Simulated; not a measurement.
Reactions of `[NH2][Al]([OH])[SiH3]`.

Calculated with an electronic-structure code (gas phase, PBE0-D4/def2-TZVP geometries, no zero-point term in ΔE). CBS: MP2 limit from def2 TZ/QZ plus the TZ coupled-cluster correction, frozen cores. This one scheme is used for every species. Functionals use def2-TZVPP. B3LYP here is the variant with VWN-RPA as its local correlation; programs differ in this. def2 core potentials past Kr. For Br, In, Sn outer-core shells are correlated without core-valence functions, which leaves a few kJ/mol of doubt a bond. Scalar relativity is left out up to krypton. One conformer a species, not always the lowest.

```csv
reaction,CCSD(T)/CBS(def2) (eV)
`[NH2][Al]([OH])[SiH3]` + `C=C(F)SC` → `[NH2][Al]([OH])[F]` + `C=C([SiH3])SC`,?
`[NH2][Al]([OH])[SiH3]` + `FC[SiH2]Br` → `[SiH3]C[SiH2]Br` + `[NH2][Al]([OH])[F]`,-3.11
`[NH2][Al]([OH])[SiH3]` + HCl → `[OH][Al]([SiH3])[Cl]` + NH₃,-0.82
`[NH2][Al]([OH])[SiH3]` + `[SiH3][CH2][SnH2][Cl]` → `[NH2][Al]([SiH3])[CH2][SiH3]` + `[OH][SnH2][Cl]`,1.01
`[NH2][Al]([OH])[SiH3]` + `FCS[SiH2]Cl` → `[NH2][Al]([OH])[SiH2]Cl` + `FCS[SiH3]`,?
`[NH2][Al]([OH])[SiH3]` + `[NH2][In]([OH])[SH]` → `[NH2][In]([SH])[O][SiH3]` + `[NH2][AlH][OH]`,-1.04
`[NH2][Al]([OH])[SiH3]` + `CO[SiH3]` → `[NH2][AlH][SiH3]` + `OCO[SiH3]`,2.02
`[NH2][Al]([OH])[SiH3]` + `FC[SiH2][SnH3]` → `[OH][Al]([SiH3])[SnH3]` + `N[SiH2]CF`,0.29
```

Fill in the missing values. (Best estimate.)

The program gave: `[NH2][Al]([OH])[SiH3]` + `C=C(F)SC` → `[NH2][Al]([OH])[F]` + `C=C([SiH3])SC`: -2.61 eV; `[NH2][Al]([OH])[SiH3]` + `FCS[SiH2]Cl` → `[NH2][Al]([OH])[SiH2]Cl` + `FCS[SiH3]`: +0.10 eV.

Largest T1 diagnostic: 0.015, for `[NH2][In]([OH])[SH]`.

Wall-clock times of runs on species here (2 to 15 atoms): PBE0-D4/def2-TZVPP single point (24 runs), 0.2 to 15 s each on 2 to 4 threads, plus one NVIDIA H100 GPU for one of the runs; PBE0-D4/def2-TZVP vibrational analysis (15 runs), 1.5 s to 2.8 min each on 2 to 4 threads. They ran on various AMD EPYC, Arm Neoverse and Intel Xeon processors (where recorded). Some hosts and some GPUs were shared, so the times are rough. The program was a development build.
